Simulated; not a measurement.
Ionisation ladder of berkelium, from Bk I to Bk VII. Each ion is in the ground configuration listed by NIST, and IE = E(next ion) - E(this ion). All-electron calculation, scalar-relativistic Kohn-Sham, r2SCAN, spin-unpolarised, spherical densities, finite nucleus; meta-GGA in the generalised Kohn-Sham scheme; Fermi nuclear charge, rms radius 5.82 fm (estimated from 0.836 A^(1/3) + 0.57 fm). Program: a radial shooting solver on a logarithmic mesh with Libxc functionals.

species  configuration  IE, Delta-SCF (eV)  -e(HOMO) (eV)  HOMO  IE, NIST (eV)       kind  error (eV)
Bk I      [Rn] 5f9 7s2               6.489          3.581    5f          6.198       exp.      +0.291
Bk II     [Rn] 5f9 7s1              11.646          9.032    7s           11.9  semi-emp.      -0.254
Bk III        [Rn] 5f9              24.402         17.383    5f           21.6  semi-emp.      +2.802
Bk IV         [Rn] 5f8              39.446         31.623    5f           36.0  semi-emp.      +3.446
Bk V          [Rn] 5f7              55.870         47.401    5f             56     theory      -0.130
Bk VI         [Rn] 5f6              73.462         64.436    5f             70     theory      +3.362
Bk VII        [Rn] 5f5              92.084         82.564    5f             90     theory      +2.084

Reference values: NIST Atomic Spectra Database (exp. = measured, semi-emp. = semi-empirical, theory = theoretical value adopted there). Errors are taken from the NIST values before rounding. The ionisation energy per charge of the ion left behind rises most, in proportion, at Bk III ([Rn] 5f9), from 5.823 to 8.134 eV. Against the entries that are not theoretical the mean signed error is +6.3 % and the largest +13.0 %. Spin polarisation and multiplet splitting are left out, so open shells lie too high by an amount that depends on their filling. Spin-orbit splitting is averaged out at the scalar-relativistic level.

Beside tabulated values, note that spin-unpolarised runs miss the spin-polarisation part of the exchange energy of open shells, and scalar-relativistic runs lack spin-orbit coupling.

Run times: 8 timed runs behind this needed 0.12 to 4.1 s of wall time each (median 0.17 s), on one thread (processor not recorded).
